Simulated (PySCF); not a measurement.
Computed with PBE-D3(BJ)/def2-TZVP // B3LYP-D3(BJ)/def2-TZVP run with PySCF. Isolated molecules, 0 K electronic values unless said otherwise. Excitations are Tamm–Dancoff values on a coarser integration grid. The basis has no diffuse functions, so Rydberg states are missing or too high.

Reference species (SMILES): `N=C=C=N` (neutral, multiplicity 1).

| Property | Value |
|---|---|
| LUMO | -3.69 eV |
| S1 excitation (TDA) | 1.68 eV |

Changed species: `N#CN=C`.

Task: What does the change do to the LUMO and S1 excitation (TDA)?

Result: the LUMO rises by 0.13 eV, to -3.56 eV; the S1 excitation (TDA) increases by 2.15 eV, to 3.83 eV.
